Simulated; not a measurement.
Consider the redistribution: `C[SiH](S)[SeH]` + `CO[Si](C)(O)F` → `CO[Si](C)(F)[SeH]` + `C[SiH](O)S`.

Calculated with an electronic-structure code (gas phase, PBE0-D4/def2-TZVP geometries, no zero-point term in ΔE). CCSD(T)/CBS adds triple-zeta CCSD(T) − MP2 to the extrapolated MP2 energy (def2 sets, frozen cores). DFT in def2-TZVPP. For Se outer-core shells are correlated without core-valence functions, which leaves a few kJ/mol of doubt a bond. Scalar relativity is left out up to krypton. Each species was taken in one conformer, which may not be the lowest.

| species | PBE0-D4 energy (Eh) |
| --- | --- |
| `C[SiH](S)[SeH]` | -3130.47900 |
| `CO[Si](C)(O)F` | -620.07842 |
| `CO[Si](C)(F)[SeH]` | -2946.14240 |
| `C[SiH](O)S` | -804.40821 |

Problem. Work out ΔE.

Solution. ΔE = (-2946.14240) + (-804.40821) − (-3130.47900) − (-620.07842) = 0.00681 Eh = +4.3 kcal/mol. CCSD(T)/CBS gives +4.4 kcal/mol.

Largest T1 diagnostic among the species: 0.011.

In def2-TZVPP, CCSD(T) changes the Hartree–Fock value by −1.0 kcal/mol (the triples alone add −0.2 kcal/mol) and MP2 changes it by −1.1 kcal/mol.

Wall-clock time of a run on species here: PBE0-D4/def2-TZVP vibrational analysis, 2.5 min. It ran on 2 threads of Arm Neoverse V2. Shared host; development build.
